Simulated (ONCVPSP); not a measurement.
**LDA (Perdew-Wang 92) ONCV dataset for cobalt, scalar-relativistic all-electron reference.**

ONCVPSP 4.0.1 was run on this input:

```
# ATOM AND REFERENCE CONFIGURATION
# atsym  z   nc   nv     iexc    psfile
  Co 27.00    5    2  -001012      upf
#
#   n    l    f
    1    0    2.00
    2    0    2.00
    2    1    6.00
    3    0    2.00
    3    1    6.00
    3    2    7.00
    4    0    2.00
#
# PSEUDOPOTENTIAL AND OPTIMIZATION
# lmax
    2
#
#   l,   rc,      ep,       ncon, nbas, qcut
    0    2.30    0.00    4    7    3.50
    1    2.25    0.08    3    7    3.40
    2    1.15    0.00    4    8   14.70
#
# LOCAL POTENTIAL
# lloc, lpopt,  rc(5),   dvloc0
    4    3    1.05    0.00
#
# VANDERBILT-KLEINMAN-BYLANDER PROJECTORs
# l, nproj, debl
    0    2    1.90
    1    2    3.90
    2    1    3.10
#
# MODEL CORE CHARGE
# icmod, fcfact, rcfact
    3    3.25    1.50
#
# LOG DERIVATIVE ANALYSIS
# epsh1, epsh2, depsh
   -2.00    5.00    0.02
#
# OUTPUT GRID
# rlmax, drl
    6.00    0.01
#
# TEST CONFIGURATIONS
# ncnf
    4
# nvcnf
#   n    l    f
    2
    3    2    7.00
    4    0    1.00
#
    2
    3    2    7.00
    4    0    0.00
#
    2
    3    2    6.00
    4    0    0.00
#
    3
    3    2    7.00
    4    0    0.00
    4    1    2.00
#
```

Command:

```bash
oncvpsp.x < Co.dat > Co.out
```

The program printed (shortened: citation, most of the input echo, consistency checks and plot data are left out):

```
[... start of the log left out ...]
    Residual kinetic energy error=  6.76D-02 Ha

    Energy error per electron        Cutoff
         Ha          eV             Ha
         0.01000     0.27211       11.09
         0.00100     0.02721       37.21
         0.00010     0.00272       52.65
         0.00001     0.00027       92.42

Calculating optimized projector #   1

 for l=   2

    Fraction of norm inside rc  0.655205
    Optimizing pswf for qcut=  14.71 a_B^-1,  ecut= 108.18 Ha
    Residual kinetic energy error=  4.35D-07 Ha

    Energy error per electron        Cutoff
         Ha          eV             Ha
         0.01000     0.27211       64.92
         0.00100     0.02721       78.40
         0.00010     0.00272       88.85
         0.00001     0.00027       97.28

Construct Vanderbilt / Kleinmman-Bylander projectors

B matrix Hermiticity error, ll=   0
   1   2   -7.5285E-05

  Orthonormal projector coefficients  6.5879E+00  5.1808E-01

B matrix Hermiticity error, ll=   1
   1   2    1.1567E-04

  Orthonormal projector coefficients  5.8817E+00  7.6746E-01
oncvpsp: lschvkbb ERROR   1   0 100
```

The run stopped because the bound-state solver with the separable projectors failed.

The run took about 1.1 s on one core of a shared server CPU.
